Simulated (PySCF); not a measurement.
Family: cubes and dodecahedra that hold an electron or an anion. Isolated molecules, 0 K electronic values unless said otherwise. Each species was relaxed from one start; no search for lower structures was made at this level. Strings in code marks are SMILES. All members: neutral, multiplicity 1. Level: B3LYP-D3(BJ)/def2-SVP // PBE-D3(BJ)/def2-SVP (PySCF), beside PBE-D3(BJ)/def2-SVP (PySCF) at the same geometries. B3LYP has the VWN-RPA correlation part, as in Gaussian. 

| species | HOMO–LUMO gap, PBE (eV) | HOMO–LUMO gap, B3LYP-D3(BJ) (eV) |
|---|---|---|
| Ge8F8 cube `[F][Ge]12[Ge]3([F])[Ge]4([F])[Ge]1([F])[Ge]1([F])[Ge]2([F])[Ge]3([F])[Ge]41[F]` | 1.59 | 2.83 |
| Si8Cl8 cube `Cl[Si]12[Si]3(Cl)[Si]4(Cl)[Si]1(Cl)[Si]1(Cl)[Si]2(Cl)[Si]3(Cl)[Si]41Cl` | 1.87 | withheld |
| perfluorooctasilacubane Si8F8 `F[Si]12[Si]3(F)[Si]4(F)[Si]1(F)[Si]1(F)[Si]2(F)[Si]3(F)[Si]41F` | 2.20 | 3.36 |
| perfluorododecahedrane C20F20 | 3.64 | 5.77 |
| perfluorocubane C8F8 `FC12C3(F)C4(F)C1(F)C1(F)C2(F)C3(F)C41F` | 3.79 | 5.99 |

Fit y = a + b·x, y being the HOMO–LUMO gap at the first level, to the 4 complete rows by least squares, with x = the PBE value in eV. Give a, b and the rms residual, and predict the withheld value.

Means of the 4 rows: x̄ = 2.805, ȳ = 4.4875 eV. Σ(x − x̄)² = 3.5097 and Σ(x − x̄)(y − ȳ) = 5.2469, so b = 1.495 and a = ȳ − b·x̄ = 0.294 eV. The rms residual is 0.139 eV. At x = 1.87 the line gives 3.09 eV. The run for Si8Cl8 cube `Cl[Si]12[Si]3(Cl)[Si]4(Cl)[Si]1(Cl)[Si]1(Cl)[Si]2(Cl)[Si]3(Cl)[Si]41Cl` gave 3.09 eV, so the line is off by 0.00 eV, within twice the rms residual.

Codes: PySCF.
